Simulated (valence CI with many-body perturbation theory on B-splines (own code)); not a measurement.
**Ra³⁸⁺ in brief**

Method: valence CI with perturbative core correlation (CI+MBPT): four valence electrons over a frozen Dirac-Fock core [Kr] 4d10, radial functions for each j: 8 s, 8 p, 9 d, 9 f, 6 g, 3 h, 2 i, with the one-electron correlation potential Σ1, the two-electron term Σ2, the three-electron term Σ3, Breit, model QED; selected CI, second order for the rest (own B-spline code, finite nucleus).

No measured spectrum was set against this ion. As an estimate, large intervals hold to a few tenths of a per cent, small ones and those within an open d or f shell to about a per cent. Core correlation moves these levels by up to 7200 cm⁻¹, and in measured spectra 5 to 20 % of such shifts remained as error; rates that hang on mixing are uncertain with them. Only levels of the ground parity were solved; by the run's estimate the other parity begins above the list, which can be wrong where configurations are misplaced.

Levels are named by their leading jj configuration (3d3/2^4 stands for four electrons in 3d with j = 3/2), which in mixed levels can hold well under half, so a name can repeat and another be missing.

Rates and lifetimes use the calculated energies. Strong lines usually hold to 10 to 20 %, long lifetimes can be off by a factor of two.

Problem. What is the ground level?

Solution. (4f5/2^4) J=4, composition 54 % 4f4 5I + 33 % 4f4 3H + 5 % 4f4 1G, g = 0.721.

Problem. What is the ionisation energy?

Solution. 1661.5 eV; NIST lists 1680 ± 80 eV (theoretical).

Problem. How well does LS coupling describe the low levels?

Solution. Among the lowest 20 levels the leading LS term, summed over configurations, holds 45 % on average. For single configurations the figures are 45 % in LS and 85 % in jj coupling. Terms mix most in the J = 8 level at 111380 cm⁻¹, where the leading one holds 27 %.

Problem. Name the longest-lived excited levels whose lifetime is computed, and their main decay.

Solution. (4f5/2^4) J=2 at 43383 cm⁻¹ lives 30.0 s, mostly by E2 to (4f5/2^4) J=4.

Timing: the calculation behind this took 4 min on one thread of Intel Xeon Platinum 8488C (Sapphire Rapids). The host was shared with other jobs.
